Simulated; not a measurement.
The numbers below are computed, except where a source is named.
All-electron atom: Am23+ in [Xe] 4f14 5d4 (the NIST ground configuration). Code: a radial shooting solver on a logarithmic mesh with Libxc functionals. Model: scalar-relativistic Kohn-Sham, LDA (Slater exchange, VWN5 correlation), spin-polarised, spherical densities, finite nucleus; open shells are filled with parallel spins first (spin-orbit coupling, left out, can overturn this in heavy ions); Fermi nuclear charge, rms radius 5.9048 fm.

Unscreened Slater integrals over Kohn-Sham orbitals (cm^-1). They are taken over the spin-up orbitals.

| integral | value |
|---|---|
| F0(5d,5d) | 269910 |
| F2(5d,5d) | 143840 |
| F4(5d,5d) | 99507 |
| F0(5d,5p) | 281750 |
| F2(5d,5p) | 149440 |
| G1(5d,5p) | 187930 |
| G3(5d,5p) | 119870 |
| F0(5d,5s) | 292550 |
| G2(5d,5s) | 135770 |
| F0(5d,4f) | 336820 |
| F2(5d,4f) | 100400 |
| F4(5d,4f) | 50711 |
| G1(5d,4f) | 29002 |
| G3(5d,4f) | 31065 |
| G5(5d,4f) | 26234 |
| F0(5p,5p) | 296060 |
| F2(5p,5p) | 159960 |
| F0(5p,5s) | 309380 |
| G1(5p,5s) | 205360 |
| F0(5p,4f) | 362220 |
| F2(5p,4f) | 117600 |
| G2(5p,4f) | 36024 |
| G4(5p,4f) | 33617 |
| F0(5s,5s) | 325730 |
| F0(5s,4f) | 391120 |
| G3(5s,4f) | 45596 |
| F0(4f,4f) | 604980 |
| F2(4f,4f) | 314350 |
| F4(4f,4f) | 203550 |
| F6(4f,4f) | 148400 |

Derived for the open shells (J is the average intra-shell exchange parameter used in DFT+U). 5d: Racah B = F2/49 - 5 F4/441 = 1807 cm^-1, C = 35 F4/441 = 7897 cm^-1, C/B = 4.37, F4/F2 = 0.692, J = (F2 + F4)/14 = 17380 cm^-1.

Run time: the run behind this took 0.22 s of wall time on one thread (processor not recorded).
